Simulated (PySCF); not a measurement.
C₄H₅F, SMILES F[C@H]1C=CC1.

Geometry: PBE0-D3(BJ)/def2-SVP. The structure was generated by enumeration; whether it is a known compound was not checked.

Two levels are set side by side: TDDFT-PBE/def2-SVPD (PySCF) and TDDFT-ωB97X/def2-SVPD (PySCF). Vertical, same geometry. The lowest singlet is HOMO−2→LUMO 41 %, HOMO−1→LUMO 32 %, HOMO→LUMO 25 % with PBE and HOMO→LUMO 95 % with the other functional; states are paired by order. Differences are taken from unrounded values.

```tsv
quantity	TDDFT-ωB97X	TDDFT-PBE	TDDFT-PBE minus TDDFT-ωB97X
lowest singlet excitation (eV)	7.10	6.27	-0.83
lowest triplet excitation (TDA) (eV)	4.33	4.32	-0.01
first bright state (f over 0.05) (eV)	7.10	6.81	-0.29
its oscillator strength	0.19	0.07	-0.12
```

A lower first singlet is the usual sign of a functional without exact exchange. Differences between two approximate levels are no errors against the true value.

Rough cost on one machine, each run with all the roots and properties that it gave: TDDFT-ωB97X against TDDFT-PBE about 7 times.
